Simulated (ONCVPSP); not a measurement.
# Pseudopotential generation for Fr (Z = 87): ONCV, PBE, scalar-relativistic.

```json
{
  "Element": "Fr (Z = 87)",
  "Generator": "ONCVPSP 4.0.1",
  "Type": "optimised norm-conserving Vanderbilt (ONCV)",
  "Functional": "PBE",
  "Relativity": "scalar-relativistic",
  "Frozen core": "[Xe] 4f14 5d10",
  "Valence charge": "9",
  "Reference configuration": "6s2 6p6 7s1",
  "Partial waves": "6s+7s: rc 3.00 bohr, ncon 4, nbas 8, qcut 4.2 1/bohr, 2 projectors; 6p: rc 2.90 bohr, ncon 3, nbas 7, qcut 5.7 1/bohr, 1 projector; d scattering state at 0.19 Ha: rc 2.55 bohr, ncon 4, nbas 8, qcut 3.5 1/bohr, local; f scattering state at 0.09 Ha: rc 2.65 bohr, ncon 4, nbas 7, qcut 4.3 1/bohr, 2 projectors, debl 2.4 Ha",
  "Local potential": "the d channel",
  "Core correction": "Teter function, fcfact 5.75, rcfact 1.55"
}
```

All-electron outer shells of the reference configuration (PBE, scalar-relativistic, ld1.x):

```csv
shell,level (eV),outermost node (bohr),outermost maximum (bohr)
6s,-28.45,0.88,1.58
6p,-12.21,1.01,1.93
7s,-2.17,2.12,4.58
```

Question: Estimate the cutoffs (Ha) at which the residual kinetic energy of the hardest occupied pseudo-wave falls to 1 and 0.1 mHa per electron.

Answer: 8.6 Ha and 11 Ha. The cutoffs count occupied waves only; projector 2 of the f channel, the hardest unoccupied one, needs 37 Ha at the loose tolerance.

Question: What does a ghost test show?

Answer: No bound ghost flagged; no localised positive-energy state flagged.

Question: Which valence shell sets the plane-wave cutoff?

Answer: 6p: 9 Ha for 1 mHa per electron, against 5 Ha for 6s.

Question: Tests: 6s2 6p6 7s0; 6s2 6p6 7s0.5; 6s2 6p6 7s0 7p1; 6s1 6p6 7s1. Which has the largest error in its energy relative to the reference configuration, and how large is it?

Answer: 6s1 6p6 7s1, with -222 meV (all-electron minus pseudo) on +33.31 eV.

The ONCVPSP run behind this needed 7.7 s (wall time) on one thread (processor not recorded).
